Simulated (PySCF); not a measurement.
The PySCF input:
```python
from pyscf import gto, scf, dft

mol = gto.Mole()
mol.atom = '''
    F     2.13999176   -0.91977235    0.46568259
    C     1.36997590    0.19057244    0.50715357
    C     0.12144708    0.18868461    0.09103318
    C    -0.79155552   -0.85285751   -0.49223312
    C    -1.89828034    0.21515492   -0.57420045
    C    -0.93319419    1.25632860    0.02630476
    H     1.90240997    1.03873416    0.91187013
    H    -0.45913410   -1.25244897   -1.44935447
    H    -0.99986015   -1.68810819    0.17501803
    H    -2.76899666    0.00560399    0.04216916
    H    -2.22725151    0.44208429   -1.58526475
    H    -0.68812624    2.09041365   -0.62986030
    H    -1.22932467    1.65437384    0.99593122
'''
mol.basis = 'sto-3g'
mol.verbose = 4
mol.max_memory = 1800
mol.build()

mf = dft.RKS(mol)
mf.xc = 'camb3lyp'
mf = mf.density_fit(auxbasis='def2-universal-jkfit')
mf.kernel()
```

Task: What does this run give for the nuclear repulsion energy, HOMO energy, Mulliken (on the basis functions themselves) charges in atom order, HOMO-LUMO gap, dipole moment, number of basis functions?

Result: 
| Item | Result |
|---|---|
| nuclear repulsion energy | 226.6382 Eh |
| HOMO energy | -5.57 eV |
| Mulliken (on the basis functions themselves) charges in atom order | F1 -0.08, C2 0.00, C3 -0.03, C4 -0.15, C5 -0.14, C6 -0.15, H7 0.08, H8 0.08, H9 0.08, H10 0.08, H11 0.08, H12 0.08, H13 0.08 |
| HOMO-LUMO gap | 10.76 eV |
| dipole moment | 0.71 D |
| number of basis functions | 37 |
